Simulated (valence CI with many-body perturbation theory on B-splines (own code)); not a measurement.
**No³¹⁺: magnetic and hyperfine properties of the levels**

Computed by relativistic CI+MBPT: three valence electrons over a frozen Dirac-Fock core [Xe] 4f14, radial functions for each j: 7 s, 7 p, 8 d, 6 f, 4 g, 1 h, with the one-electron correlation potential Σ1, the two-electron term Σ2, the three-electron term Σ3, Breit, model QED; selected CI, second order for the rest, scaled by the run's own slope (own B-spline code, finite nucleus).

The last digits are not significant, and no measured levels were compared; by estimate large intervals hold to a few tenths of a per cent, small ones and those within an open d or f shell to about a per cent. The list stops below the first excitations out of the core.

A/g_I is the dipole constant over the nuclear g factor μ/I (μ in nuclear magnetons, uniformly magnetised nucleus), B/Q the quadrupole constant per barn. Both hold the static response of the core; the bare values leave it out. Large factors of s and p1/2 electrons are usually good to 5 to 10 %; those of open d and f shells near neutrality can be off by tens of per cent, and small factors of p3/2, d and f electrons come from cancelling terms and can be off by a factor of two or in sign, in half-filled shells by more. B is blank for J = 1/2, where it vanishes, and for nearly pure S terms. Energies count from the lowest level.

Levels are named by their leading jj configuration (3d3/2^4 stands for four electrons in 3d with j = 3/2), which in mixed levels can hold well under half, so a name can repeat and another be missing. Letters in brackets count levels of one name in rising energy.

```csv
Level,E (cm⁻¹),g,A/g_I (MHz),A/g_I bare,B/Q (MHz/b),B/Q bare
(5d3/2^3) J=3/2,0,0.735,24500,23300,-18300,-16900
(5d3/2^2 5d5/2) J=5/2 [a],159050,1.061,12200,13000,-10000,-9390
(5d3/2^2 5d5/2) J=3/2,171010,1.175,8570,10300,-2700,-2450
(5d3/2^2 5d5/2) J=7/2,182480,1.042,13500,14300,7000,6160
(5d3/2^2 5d5/2) J=9/2,182930,1.036,14000,14800,18500,16500
(5d3/2^2 5d5/2) J=1/2,182980,1.812,-16900,-11500,,
(5d3/2^2 5d5/2) J=5/2 [b],232880,1.234,6420,8500,29600,26700
(5d3/2 5d5/2^2) J=7/2 [a],338070,1.132,8950,10100,-3330,-3150
(5d3/2 5d5/2^2) J=9/2,349510,1.137,9540,10900,3830,3130
(5d3/2 5d5/2^2) J=3/2 [a],357980,1.114,11100,12400,-16700,-15200
(5d3/2 5d5/2^2) J=1/2,364370,1.519,-8730,-5690,,
(5d3/2 5d5/2^2) J=5/2 [a],366110,1.315,682,2760,19800,18000
(5d3/2 5d5/2^2) J=11/2,370550,1.088,11400,12400,35700,32600
(5d3/2 5d5/2^2) J=5/2 [b],386750,1.088,12300,13500,-7260,-6620
(5d3/2 5d5/2^2) J=7/2 [b],387810,1.088,11800,12900,7720,7260
(5d3/2 5d5/2^2) J=3/2 [b],430420,0.873,21300,21300,23600,21600
(5d5/2^3) J=9/2,528050,1.171,7250,8620,1970,1840
(5d5/2^3) J=3/2,555120,1.154,7690,8900,1020,947
(5d5/2^3) J=5/2,577790,1.174,7240,8640,1780,1670
```

Timing: the calculation behind this needed 54 s (wall time) on one thread of Intel Xeon at 2.3 GHz. The host was shared, so the time is rough.
